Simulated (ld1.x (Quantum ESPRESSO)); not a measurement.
# lanthanum (La): PAW pseudisation with LDA (PZ), scalar-relativistic reference atom.

Input for ld1.x (Quantum ESPRESSO) 7.5:

```
&input
   title='La', zed=57., rel=1, dft='PZ', iswitch=3,
   config='[Xe] 4f0 5d1 6s2 6p0',
   nld=4, rlderiv=3.80, eminld=-5.0, emaxld=5.0, deld=0.02
 /
 &inputp
   pseudotype=3, lpaw=.true., tm=.true., lloc=-1, rcloc=3.45,
   nlcc=.true., new_core_ps=.true., rcore=0.65,
   which_augfun='PSQ', rmatch_augfun_nc=.true.,
   file_pseudopw='La.UPF', file_wfcaegen='ae.wfc', file_wfcncgen='nc.wfc', file_beta='beta', file_chi='chi', file_wfcusgen='us.wfc'
 /
8
5S  1  0   2.00   0.00  2.00  2.40  0.0
6S  2  0   2.00   0.00  2.00  2.40  0.0
5P  2  1   6.00   0.00  2.95  3.50  0.0
6P  3  1   0.00   0.00  2.95  3.50  0.0
5D  3  2   1.00   0.00  1.75  2.35  0.0
5D  3  2   0.00   1.20  1.75  2.35  0.0
4F  4  3   0.00   0.00  0.85  0.90  0.0
4F  4  3   0.00   2.30  0.85  0.90  0.0
 &test
   configts(1)='4f0 5s2 5p6 5d1 6s2 6p0'
 /
```

Command:

```bash
ld1.x < La.in > La.out
```

The program printed (shortened: banner, matrices, multipoles, cross overlaps and the repeated all-electron block are left out):

```
Program LD1 v.7.5
     --------------------------- All-electron run ----------------------------

     La
     scalar relativistic calculation

     atomic number is 57.00
     dft =PZ   lsd =0 sic =0 latt =0  beta=0.20 tr2=1.0E-14
     Exchange-correlation= PZ
                           (   1   1   0   0   0   0   0)
     mesh =1253 r(mesh) = 100.17801 a.u. xmin = -7.00 dx = 0.01250
     1 Ry =  13.60569312 eV, c = 137.03599908

     n l     nl                  e(Ry)          e(Ha)          e(eV)
     1 0     1S 1( 2.00)     -2845.2943     -1422.6471    -38712.2008
     2 0     2S 1( 2.00)      -453.0236      -226.5118     -6163.7000
     2 1     2P 1( 6.00)      -406.2322      -203.1161     -5527.0703
     3 0     3S 1( 2.00)       -96.8634       -48.4317     -1317.8937
     3 1     3P 1( 6.00)       -81.9204       -40.9602     -1114.5834
     4 0     4S 1( 2.00)       -19.5345        -9.7672      -265.7800
     4 1     4P 1( 6.00)       -14.6706        -7.3353      -199.6037
     3 2     3D 1(10.00)       -60.3934       -30.1967      -821.6941
     5 0     5S 1( 2.00)        -2.8712        -1.4356       -39.0652
     5 1     5P 1( 6.00)        -1.6519        -0.8259       -22.4750
     4 2     4D 1(10.00)        -7.6311        -3.8156      -103.8271
     4 3     4F 1( 0.00)        -0.3367        -0.1684        -4.5814
     5 2     5D 1( 1.00)        -0.2358        -0.1179        -3.2079
     6 0     6S 1( 2.00)        -0.2806        -0.1403        -3.8178
     6 1     6P 1( 0.00)        -0.1039        -0.0520        -1.4142

     final scf error:  8.0E-15 reached in  32 iterations

     Etot =  -16973.747311 Ry,   -8486.873655 Ha, -230939.597059 eV

     Ekin =   17950.603332 Ry,    8975.301666 Ha,  244230.400314 eV
     Encl =  -41090.203339 Ry,  -20545.101669 Ha, -559060.696987 eV
     Eh   =    6559.137258 Ry,    3279.568629 Ha,   89241.608680 eV
     Exc  =    -393.284562 Ry,    -196.642281 Ha,   -5350.909066 eV

     normalization and overlap integrals

     s(1S/1S) =  1.000000  <r> =   0.0251  <r2> =    0.0009  r(max) =   0.0161
     s(2S/2S) =  1.000000  <r> =   0.1075  <r2> =    0.0136  r(max) =   0.0914
     s(2P/2P) =  1.000000  <r> =   0.0943  <r2> =    0.0108  r(max) =   0.0729
     s(3S/3S) =  1.000000  <r> =   0.2856  <r2> =    0.0932  r(max) =   0.2610
     s(3P/3P) =  1.000000  <r> =   0.2835  <r2> =    0.0932  r(max) =   0.2546
     s(4S/4S) =  1.000000  <r> =   0.6546  <r2> =    0.4835  r(max) =   0.6108
     s(4P/4P) =  1.000000  <r> =   0.6936  <r2> =    0.5470  r(max) =   0.6341
     s(3D/3D) =  1.000000  <r> =   0.2601  <r2> =    0.0798  r(max) =   0.2111
     s(5S/5S) =  1.000000  <r> =   1.5538  <r2> =    2.7137  r(max) =   1.4112
     s(5P/5P) =  1.000000  <r> =   1.8041  <r2> =    3.6919  r(max) =   1.5792
     s(4D/4D) =  1.000000  <r> =   0.7681  <r2> =    0.6844  r(max) =   0.6750
     s(4F/4F) =  1.000000  <r> =   1.1766  <r2> =    1.8599  r(max) =   0.7460
     s(5D/5D) =  1.000000  <r> =   2.9968  <r2> =   10.8087  r(max) =   2.2411
     s(6S/6S) =  1.000000  <r> =   4.3731  <r2> =   21.6371  r(max) =   3.7414
     s(6P/6P) =  1.000000  <r> =   5.8884  <r2> =   39.5939  r(max) =   4.9256

     ------------------------ End of All-electron run ------------------------

     --------------------- Generating PAW atomic setup --------------------

      Generating local potential from pseudized AE potential:
      Matching radius rcloc =   3.4500

      Local pseudo, rcloc= 3.428 Estimated cut-off energy=     2.08 Ry

      Computing core charge for nlcc:

       r > 0.65 : true rho core
      Core charge pseudized with two Bessel functions
      Integrated core pseudo-charge :  21.49
      Wfc-us  5S rcutus= 2.416  Estimated cut-off energy=     9.41 Ry
      Wfc-us  6S rcutus= 2.416  Estimated cut-off energy=    18.81 Ry
      Wfc-us  5P rcutus= 3.515  Estimated cut-off energy=     7.20 Ry
      Wfc-us  6P rcutus= 3.515  Estimated cut-off energy=    13.50 Ry
      Wfc-us  5D rcutus= 2.356  Estimated cut-off energy=    20.09 Ry
      Wfc-us  5D rcutus= 2.356  Estimated cut-off energy=    24.36 Ry
      Wfc-us  4F rcutus= 0.911  Estimated cut-off energy=   185.20 Ry
      Wfc-us  4F rcutus= 0.911  Estimated cut-off energy=   194.67 Ry

     Required augmentation: PSQ   radius:    3.500000

     Q pseudized with Bessel functions
     Expected ecutrho=     810.6219 due to l1=  3   l2=  3

     Estimated PAW energy = -444.938355 Ryd

     ------------------- End of pseudopotential generation -------------------

     Computing logarithmic derivative in   3.81225
     Computing logarithmic derivative in   3.81225
     Computing the partial wave expansion
     R is outside the sphere for l=    0 j= 0.00
     R is outside the sphere for l=    0 j= 0.00
     R is outside the sphere for l=    1 j= 0.00
     R is outside the sphere for l=    1 j= 0.00
     R is outside the sphere for l=    2 j= 0.00
     R is outside the sphere for l=    2 j= 0.00
     R is outside the sphere for l=    3 j= 0.00
     R is outside the sphere for l=    3 j= 0.00

     ---------------------- Testing the pseudopotential ----------------------

     La
     scalar relativistic calculation

     atomic number is 57.00   valence charge is 11.00
     dft = SLA  PZ   NOGX NOGC   lsd =0 sic =0 latt =0  beta=0.20 tr2=1.0E-14
     mesh =1253 r(mesh) = 100.17801 xmin = -7.00 dx = 0.01250

     n l     nl             e AE (Ry)        e PS (Ry)    De AE-PS (Ry)
     4 3     4F   1( 0.00)       -0.33673       -0.33667       -0.00005
     1 0     5S   1( 2.00)       -2.87124       -2.87121       -0.00003
     2 1     5P   1( 6.00)       -1.65189       -1.65186       -0.00003
     3 2     5D   1( 1.00)       -0.23578       -0.23576       -0.00001
     2 0     6S   1( 2.00)       -0.28060       -0.28060       -0.00000
     3 1     6P   1( 0.00)       -0.10394       -0.10394        0.00000

     eps = 4.3E-17  iter =  6

     Etot =  -16973.747311 Ry,   -8486.873655 Ha, -230939.597059 eV
     Etotps =  -444.938355 Ry,    -222.469178 Ha,   -6053.694719 eV

     Ekin =     109.220181 Ry,      54.610091 Ha,    1486.016269 eV
     Encl =    -210.235737 Ry,    -105.117869 Ha,   -2860.402922 eV
     Ehrt =      49.361898 Ry,      24.680949 Ha,     671.602837 eV
     Ecxc =    -393.284697 Ry,    -196.642349 Ha,   -5350.910903 eV
     (Ecc =     -57.279877 Ry,     -28.639938 Ha,    -779.332423 eV)

     ---------------------- End of pseudopotential test ----------------------
```

Generation and configuration tests took about 1.5 s on one core of a shared server CPU.

Transferability test of the new file with ld1.x, input:

```
&input
   title='La', zed=57., rel=1, dft='PZ', iswitch=2,
   config='[Xe] 4f0 5d1 6s2 6p0'
 /
 &test
   file_pseudo='La.UPF', nconf=10,
   configts(1)='4f0 5s2 5p6 5d1 6s2 6p0',
   configts(2)='4f0 5s2 5p6 5d1 6s1 6p0',
   configts(3)='4f0 5s2 5p6 5d1 6s0 6p0',
   configts(4)='4f0 5s2 5p6 5d0 6s0 6p0',
   configts(5)='4f0 5s2 5p5 5d1 6s2 6p0',
   configts(6)='4f0 5s2 5p6 5d1 6s0 6p1',
   configts(7)='4f0 5s2 5p6 5d2 6s1 6p0',
   configts(8)='4f0 5s2 5p6 5d0 6s2 6p0',
   configts(9)='4f0 5s2 5p6 5d1 6s2 6p0', lsdts(9)=1,
   configts(10)='4f0 5s2 5p6 5d1 6s1 6p0', lsdts(10)=1
 /
```

```bash
ld1.x < La.test.in > La.test.out
```

Pseudopotential blocks of its output, shortened (energy terms left out):

```
     ---------------------- Testing the pseudopotential ----------------------

     n l     nl             e AE (Ry)        e PS (Ry)    De AE-PS (Ry)
     4 3     4F   1( 0.00)       -0.33673       -0.33667       -0.00005
     1 0     5S   1( 2.00)       -2.87124       -2.87121       -0.00003
     2 1     5P   1( 6.00)       -1.65189       -1.65186       -0.00003
     3 2     5D   1( 1.00)       -0.23578       -0.23576       -0.00001
     2 0     6S   1( 2.00)       -0.28060       -0.28060       -0.00000
     3 1     6P   1( 0.00)       -0.10394       -0.10394        0.00000

     eps = 4.5E-17  iter =  6

     Etot =  -16973.747311 Ry,   -8486.873655 Ha, -230939.597060 eV
     Etotps =  -444.938355 Ry,    -222.469178 Ha,   -6053.694719 eV

     ---------------------- End of pseudopotential test ----------------------

          ---------------------- Testing the pseudopotential ----------------------

     n l     nl             e AE (Ry)        e PS (Ry)    De AE-PS (Ry)
     4 3     4F   1( 0.00)       -0.77042       -0.77164        0.00122
     1 0     5S   1( 2.00)       -3.30435       -3.30448        0.00013
     2 1     5P   1( 6.00)       -2.08287       -2.08306        0.00019
     3 2     5D   1( 1.00)       -0.63874       -0.63870       -0.00004
     2 0     6S   1( 1.00)       -0.63234       -0.63225       -0.00009
     3 1     6P   1( 0.00)       -0.40842       -0.40824       -0.00018

     eps = 1.3E-15  iter =  9

     Etot =  -16973.294344 Ry,   -8486.647172 Ha, -230933.434124 eV
     Etotps =  -444.485356 Ry,    -222.242678 Ha,   -6047.531349 eV
     dEtot_ae =       0.452967 Ry
     dEtot_ps =       0.452999 Ry,   Delta E=      -0.000032 Ry

     ---------------------- End of pseudopotential test ----------------------

          ---------------------- Testing the pseudopotential ----------------------

     n l     nl             e AE (Ry)        e PS (Ry)    De AE-PS (Ry)
     4 3     4F   1( 0.00)       -1.27271       -1.27648        0.00378
     1 0     5S   1( 2.00)       -3.80471       -3.80516        0.00045
     2 1     5P   1( 6.00)       -2.57831       -2.57892        0.00061
     3 2     5D   1( 1.00)       -1.09270       -1.09248       -0.00022
     2 0     6S   1( 0.00)       -1.00601       -1.00548       -0.00053
     3 1     6P   1( 0.00)       -0.73148       -0.73119       -0.00029

     eps = 6.4E-15  iter = 10

     Etot =  -16972.474675 Ry,   -8486.237338 Ha, -230922.281970 eV
     Etotps =  -443.665831 Ry,    -221.832916 Ha,   -6036.381148 eV
     dEtot_ae =       1.272636 Ry
     dEtot_ps =       1.272524 Ry,   Delta E=       0.000112 Ry

     ---------------------- End of pseudopotential test ----------------------
```

The test run then stopped with an error in new_paw_hamiltonian: “negative rho”.
